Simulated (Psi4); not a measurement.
C$_{4}$H$_{10}$N (SMILES CC(C)(C)[NH]), doublet, at a GFN2-xTB geometry; CAM-B3LYP/3-21G in Psi4.

The Psi4 input:
```
memory 2 GB

molecule mol {
0 2
  C     0.190152    1.210247   -0.903000
  C     0.032423    0.042084    0.081521
  C     0.525505   -1.264212   -0.615434
  C    -1.446349   -0.163961    0.454907
  N     0.773886    0.156890    1.262454
  H    -0.401783    1.040118   -1.799228
  H    -0.145686    2.134156   -0.435420
  H     1.233047    1.329205   -1.193558
  H     0.431501   -2.099784    0.071159
  H    -0.080138   -1.443924   -1.499529
  H     1.568251   -1.159588   -0.903888
  H    -1.527983   -0.958470    1.190197
  H    -1.842048    0.749692    0.890919
  H    -2.029092   -0.420899   -0.425610
  H     1.566350    0.786318    1.159818
}

set basis 3-21g
set reference uks
set soscf true

energy('cam-b3lyp')
print_variables()
```

Q: What does Psi4 print? Leave out banner, timings and long lists.

A: 
```
   => Loading Basis Set <=

    Name: 3-21G
    Role: ORBITAL
    Keyword: BASIS

         ---------------------------------------------------------
                                   SCF
               by Justin Turney, Rob Parrish, Andy Simmonett
                          and Daniel G. A. Smith
                              UKS Reference
         ---------------------------------------------------------

  ==> Geometry <==

    Molecular point group: c1
    Full point group: C1

    Geometry (in Angstrom), charge = 0, multiplicity = 2:

       Center              X                  Y                   Z               Mass
    ------------   -----------------  -----------------  -----------------  -----------------
         C            0.173221566500     1.209645950736    -0.943592747166    12.000000000000
         C            0.015492566500     0.041482950736     0.040928252834    12.000000000000
         C            0.508574566500    -1.264813049264    -0.656026747166    12.000000000000
         C           -1.463279433500    -0.164562049264     0.414314252834    12.000000000000
         N            0.756955566500     0.156288950736     1.221861252834    14.003074004430
         H           -0.418713433500     1.039516950736    -1.839820747166     1.007825032230
         H           -0.162616433500     2.133554950736    -0.476012747166     1.007825032230
         H            1.216116566500     1.328603950736    -1.234150747166     1.007825032230
         H            0.414570566500    -2.100385049264     0.030566252834     1.007825032230
         H           -0.097068433500    -1.444525049264    -1.540121747166     1.007825032230
         H            1.551320566500    -1.160189049264    -0.944480747166     1.007825032230
         H           -1.544913433500    -0.959071049264     1.149604252834     1.007825032230
         H           -1.858978433500     0.749090950736     0.850326252834     1.007825032230
         H           -2.046022433500    -0.421500049264    -0.466202747166     1.007825032230
         H            1.549419566500     0.785716950736     1.119225252834     1.007825032230

  Running in c1 symmetry.

  Rotational constants: A =      0.16363  B =      0.16020  C =      0.15098 [cm^-1]
  Rotational constants: A =   4905.42578  B =   4802.58081  C =   4526.33285 [MHz]
  Nuclear repulsion =  190.835041985740673

  Charge       = 0
  Multiplicity = 2
  Electrons    = 41
  Nalpha       = 21
  Nbeta        = 20

  ==> Algorithm <==

  SCF Algorithm Type is DF.
  DIIS enabled.
  MOM disabled.
  Fractional occupation disabled.
  Guess Type is SAD.
  Energy threshold   = 1.00e-06
  Density threshold  = 1.00e-06
  Integral threshold = 1.00e-12

  ==> Primary Basis <==

  Basis Set: 3-21G
    Blend: 3-21G
    Number of shells: 45
    Number of basis functions: 65
    Number of Cartesian functions: 65
    Spherical Harmonics?: false
    Max angular momentum: 1

  ==> DFT Potential <==

   => LibXC <=

    Version 7.1.2
    S. Lehtola, C. Steigemann, M. J. T. Oliveira, and M. A. L. Marques,  SoftwareX 7, 1–5 (2018) (10.1016/j.softx.2017.11.002)

   => Composite Functional: CAM-B3LYP <=

    CAM-B3LYP Hyb-GGA Exchange-Correlation Functional

    T. Yanai, D. P. Tew, and N. C. Handy,  Chem. Phys. Lett. 393, 51 (2004) (10.1016/j.cplett.2004.06.011)

    Deriv               =              1
    GGA                 =           TRUE
    Meta                =          FALSE

    Exchange Hybrid     =           TRUE
    MP2 Hybrid          =          FALSE

   => Exchange Functionals <=

    0.3500         Becke 88 [omega = 0.3300]
    0.4600   Short-range recipe for B88 functional - erf [omega = 0.3300]

   => Exact (HF) Exchange <=

    0.4600            HF,LR [omega = 0.3300]
    0.1900               HF

   => Correlation Functionals <=

    0.1900   Vosko, Wilk & Nusair (VWN5)
    0.8100   Lee, Yang & Parr

   => LibXC Density Thresholds  <==

    XC_HYB_GGA_XC_CAM_B3LYP:  1.00E-14

   => Molecular Quadrature <=

[...]
    Number of shells: 185
    Number of basis functions: 649
    Number of Cartesian functions: 649
    Spherical Harmonics?: false
    Max angular momentum: 4

  Minimum eigenvalue in the overlap matrix is 9.8750135907E-03.
  Reciprocal condition number of the overlap matrix is 2.0542064757E-03.
    Using symmetric orthogonalization.

  ==> Pre-Iterations <==

  SCF Guess: Superposition of Atomic Densities via on-the-fly atomic UHF (no occupation information).

   -------------------------
    Irrep   Nso     Nmo
   -------------------------
     A         65      65
   -------------------------
    Total      65      65
   -------------------------

  ==> Iterations <==

                           Total Energy        Delta E     RMS |[F,P]|

   @DF-UKS iter SAD:  -210.96214698325218   -2.10962e+02   0.00000e+00
   @DF-UKS iter   1:  -211.61994703775639   -6.57800e-01   1.00818e-02 ADIIS/DIIS
   @DF-UKS iter   2:  -211.71115388731977   -9.12068e-02   7.82948e-03 ADIIS/DIIS
   @DF-UKS iter   3:  -211.83914912836801   -1.27995e-01   3.32383e-04 SOKS, nmicro=5
   @DF-UKS iter   4:  -211.83977291971934   -6.23791e-04   1.00539e-05 SOKS, nmicro=5
   @DF-UKS iter   5:  -211.83977356625701   -6.46538e-07   1.88518e-06 SOKS, nmicro=5
   @DF-UKS iter   6:  -211.83977357962166   -1.33647e-08   2.45843e-07 SOKS, nmicro=conv
  Energy and wave function converged.

  ==> Post-Iterations <==

   Electrons on quadrature grid:
      Nalpha   =   21.0000394820 ; deviation = 3.948e-05
      Nbeta    =   20.0000326124 ; deviation = 3.261e-05
      Ntotal   =   41.0000720944 ; deviation = 7.209e-05

   @Spin Contamination Metric:   2.802844649E-03
   @S^2 Expected:                7.500000000E-01
   @S^2 Observed:                7.528028446E-01
   @S   Expected:                5.000000000E-01
   @S   Observed:                5.000000000E-01

    Orbital Energies [Eh]
    ---------------------

    Alpha Occupied:

[...]
    Alpha Virtual:

[...]
    Beta Occupied:

[...]
    Beta Virtual:

[...]
    Final Occupation by Irrep:
              A
    DOCC [    20 ]
    SOCC [     1 ]
    NA   [    21 ]
    NB   [    20 ]

  @DF-UKS Final Energy:  -211.83977357962166

   => Energetics <=

    Nuclear Repulsion Energy =            190.8350419857406735
    One-Electron Energy =                -662.3910348101718455
    Two-Electron Energy =                 282.8370084364808577
    DFT Exchange-Correlation Energy =     -23.1207891916713280
    Empirical Dispersion Energy =           0.0000000000000000
    VV10 Nonlocal Energy =                  0.0000000000000000
    Total Energy =                       -211.8397735796216637

  UHF NO Occupations:
  HONO-2 :   19  A 1.9995458
  HONO-1 :   20  A 1.9994702
  HONO-0 :   21  A 1.0000000
  LUNO+0 :   22  A 0.0005298
  LUNO+1 :   23  A 0.0004542
  LUNO+2 :   24  A 0.0002930
  LUNO+3 :   25  A 0.0000841

Computation Completed

Properties will be evaluated at   0.000000,   0.000000,   0.000000 [a0]

Properties computed using the SCF density matrix

 Multipole Moments:

 ------------------------------------------------------------------------------------
     Multipole            Electronic (a.u.)      Nuclear  (a.u.)        Total (a.u.)
 ------------------------------------------------------------------------------------

 L = 1.  Multiply by 2.5417464519 to convert [e a0] to [Debye]
 Dipole X            :          1.4129823           -1.3117360            0.1012464
 Dipole Y            :          0.3023184           -0.0465648            0.2557536
 Dipole Z            :          2.5146768           -3.1450724           -0.6303956
 Magnitude           :                                                    0.6877931

 ------------------------------------------------------------------------------------

  Variable Map:
  ----------------------------------------------------------------------------
[...]
  Array Variable Map:
  ----------------------------------------------------------------------------
[...]
[...]
```
